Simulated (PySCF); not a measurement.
A PySCF script (with the pyscf-properties extension) for the NMR shieldings of `C#C[C@@H]1COC[C@@H](Br)[SiH2]1`, C6H9BrOSi, on a GFN2-xTB geometry:

```python
import basis_set_exchange as bse
import numpy as np
from pyscf import gto, dft
from pyscf.prop import nmr

atoms = """
C     3.212996    0.411274    1.299031
C     2.040100    0.259538    1.113690
C     0.635628    0.069969    0.846416
C     0.389924   -1.308653    0.202422
O    -0.970998   -1.571264   -0.037569
C    -1.531590   -0.882197   -1.120978
C    -1.691081    0.614232   -0.894023
Br   -3.009277    0.913540    0.535439
Si   -0.050432    1.417903   -0.321630
H     4.236142    0.544093    1.486694
H     0.095167    0.093513    1.800056
H     0.965759   -1.391283   -0.732878
H     0.719368   -2.101259    0.880537
H    -2.503855   -1.357481   -1.287042
H    -0.914299   -1.021513   -2.025599
H    -2.122048    1.074533   -1.781758
H     0.813540    1.562492   -1.500194
H    -0.323803    2.678878    0.359110
"""
names = dict.fromkeys(["C", "O", "Br", "Si", "H"], "pcSseg-1")
basis = {el: gto.basis.parse(bse.get_basis(n, elements=[el], fmt="nwchem")) for el, n in names.items()}
mol = gto.M(atom=atoms, basis=basis, charge=0, verbose=0)
mf = dft.RKS(mol, xc="PBE0")
mf.grids.level = 2
mf.grids.alignment = dft.numint.BLKSIZE   # the property module wants whole blocks of grid points
mf.conv_tol = 1e-9
mf.kernel()

calc = nmr.RKS(mf)   # GIAO
C = mf.mo_coeff
Co = C[:, mf.mo_occ > 0]
resp = mf.gen_response(singlet=True, hermi=2)
def vind(x):   # induced exchange potential for any number of trial vectors
    d = np.einsum("pi,xij,qj->xpq", C, 2 * x.reshape(-1, C.shape[1], Co.shape[1]), Co, optimize=True)
    return np.einsum("xpq,pi,qj->xij", resp(d - d.transpose(0, 2, 1)), C, Co, optimize=True).ravel()
mo1, _ = nmr.rhf.solve_mo1(calc, with_cphf=vind)
sigma = calc.kernel(mo1)
for i, s in enumerate(sigma):   # ppm
    w = np.linalg.eigvalsh((s + s.T) / 2)
    print("%2d %-2s iso %8.1f  s11 %8.1f  s22 %8.1f  s33 %8.1f" % (i, mol.atom_pure_symbol(i), w.mean(), *w))
```

Problem. Give the expected output.

Solution. 
```
 0 C  iso    110.5  s11     35.0  s22     43.7  s33    252.9
 1 C  iso    100.9  s11     -1.3  s22      6.5  s33    297.5
 2 C  iso    175.3  s11    150.8  s22    178.6  s33    196.4
 3 C  iso    110.7  s11     79.1  s22     92.8  s33    160.3
 4 O  iso    287.4  s11    248.7  s22    295.9  s33    317.5
 5 C  iso    109.0  s11     85.8  s22    102.5  s33    138.6
 6 C  iso    144.2  s11    110.3  s22    143.8  s33    178.4
 7 Br iso   2218.2  s11   1563.6  s22   2105.1  s33   2985.8
 8 Si iso    385.4  s11    359.2  s22    378.4  s33    418.7
 9 H  iso     30.3  s11     24.8  s22     24.9  s33     41.1
10 H  iso     29.0  s11     23.5  s22     30.1  s33     33.2
11 H  iso     28.4  s11     23.7  s22     28.8  s33     32.6
12 H  iso     27.0  s11     21.8  s22     27.5  s33     31.8
13 H  iso     27.3  s11     22.1  s22     26.6  s33     33.0
14 H  iso     27.9  s11     23.4  s22     26.8  s33     33.4
15 H  iso     28.4  s11     21.8  s22     27.6  s33     35.9
16 H  iso     27.2  s11     23.9  s22     25.2  s33     32.5
17 H  iso     27.3  s11     23.0  s22     26.5  s33     32.3
```

These numbers come from an equivalent density-fitted implementation of the same equations, which agrees with the script to about 0.01 ppm for H and up to a few tenths of a ppm for heavy atoms, so last digits may differ.

Relativistic effects, spin–orbit coupling among them, are left out; they matter for Br and for the light atoms bonded to it.

Size and cost of the density-fitted run: 229 basis functions, 60 s wall time on 1 thread of an Arm Neoverse V1, shared host; peak memory 1.1 GiB.
